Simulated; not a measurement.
Reactions of CH₅NOZn, SMILES `C[O][Zn][NH2]`.

Isolated molecules relaxed with PBE0-D4/def2-TZVP; ΔE leaves out vibrations. CCSD(T)/CBS is the MP2 limit (def2-TZVPP, def2-QZVPP) plus CCSD(T) − MP2 in def2-TZVPP, frozen cores. This one scheme is used for every species. Elements past krypton have def2 core potentials. For Br, Ga, Sn, W outer-core shells are correlated without core-valence functions, which leaves a few kJ/mol of doubt a bond. Scalar relativity is left out up to krypton. Each species was taken in one conformer, which may not be the lowest.

Order these by ΔE at CCSD(T)/CBS, lowest first. (Estimate.)
A. `C[O][Zn][NH2]` + `[Cl][SnH]([Cl])[Br]` → `[NH2][Zn][Br]` + `C[O][SnH]([Cl])[Cl]`
B. `C[O][Zn][NH2]` + NH₃ → `[NH2][Zn][NH2]` + CH₃OH
C. `C[O][Zn][NH2]` + `[OH][Ga]([OH])[Cl]` → `C[O][Ga]([OH])[Cl]` + `[NH2][Zn][OH]`
D. `C[O][Zn][NH2]` + `C[N](C)[W]([OH])(=[S])=[S]` → `C[O][W](=[S])(=[S])[N](C)C` + `[NH2][Zn][OH]`

A (-52.7 kJ/mol), D (-25.6 kJ/mol), C (-7.5 kJ/mol), B (+15.1 kJ/mol).

Largest T1 diagnostic: 0.021, for `C[N](C)[W]([OH])(=[S])=[S]`.

Wall times of runs on species here: PBE0-D4/def2-TZVP vibrational analysis (10 runs), 7.5 s to 3.1 min each. They ran on 2 to 4 threads of various AMD EPYC and Arm Neoverse processors (where recorded), plus one NVIDIA H100 GPU for 2 of the runs. Some shared hosts and GPUs; development build.
